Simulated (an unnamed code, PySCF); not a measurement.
GeFCl2Br, SMILES [Cl][Ge]([F])([Br])[Cl]. Atoms are numbered in the order given.

```xyz
5

F     -0.6165     1.9495     0.0000
Ge    -0.3957     0.2361     0.0000
Cl    -1.3416    -0.5288     1.7566
Cl    -1.3416    -0.5288    -1.7566
Br     1.8454    -0.1966     0.0000
```

Geometry optimised at B3LYP-D3(BJ)/def2-SVP.

Two levels are set side by side: PBE-D3(BJ)/def2-SVP (unnamed code) and B3LYP-D3(BJ)/def2-SVP (unnamed code). Each level has its own optimised geometry; the coordinates shown are those of the second. Frequencies come from the Hessian of PySCF at each geometry. Differences are taken from unrounded values.

```tsv
quantity	B3LYP-D3(BJ)
mean bond length (Å)	2.071
bond F1–Ge2 (Å)	1.728
bond Ge2–Cl3 (Å)	2.137
bond Ge2–Cl4 (Å)	2.137
bond Ge2–Br5 (Å)	2.282
highest harmonic wavenumber (cm⁻¹)	733
mean harmonic wavenumber (cm⁻¹)	303
zero-point energy (kcal/mol)	3.89
```

Question: What does PBE-D3(BJ) give, and how far is it from B3LYP-D3(BJ)? (An estimate is asked for; the answer gives what the named calculation found.)

Answer: 
```tsv
quantity	PBE-D3(BJ)	PBE-D3(BJ) minus B3LYP-D3(BJ)
mean bond length (Å)	2.078	0.007
bond F1–Ge2 (Å)	1.740	0.013
bond Ge2–Cl3 (Å)	2.142	0.006
bond Ge2–Cl4 (Å)	2.142	0.006
bond Ge2–Br5 (Å)	2.286	0.004
highest harmonic wavenumber (cm⁻¹)	709	-24
mean harmonic wavenumber (cm⁻¹)	294	-9
zero-point energy (kcal/mol)	3.78	-0.11
```

GGA bonds tend to be longer and softer than those of functionals with exact exchange. Differences between two approximate levels are no errors against the true value.
